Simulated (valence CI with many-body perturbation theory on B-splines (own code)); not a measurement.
# Which ion has this spectrum?

A relativistic CI+MBPT calculation for an atom or ion with 41 electrons gives these levels (cm⁻¹):

```
   J  Parity        E     g
 5/2    even        0  1.21
 5/2    even  1133503  1.31
 7/2    even  1194385  1.17
11/2    even  1205586  1.08
 3/2    even  1205861  1.10
 9/2    even  1236172  1.12
 5/2    even  1259359  1.11
 7/2    even  1280167  1.05
 1/2    even  1289677  1.67
 3/2    even  1390229  0.81
 5/2    even  2319828  1.35
 7/2    even  2372284  1.21
11/2    even  2377584  1.09
 9/2    even  2386768  1.14
```

The energies are calculated, and their last digits are not significant.

Question: Which is it?
A. Rg70+
B. Mt68+
C. Hs67+
D. Fl73+

Answer: A. Rg70+, ground level (4d3/2^4 4d5/2) J=5/2.

Timing: the calculation behind this took 2.9 min (wall time) on one thread of Intel Xeon at 2.3 GHz. The host was shared with other jobs, which can slow a run.
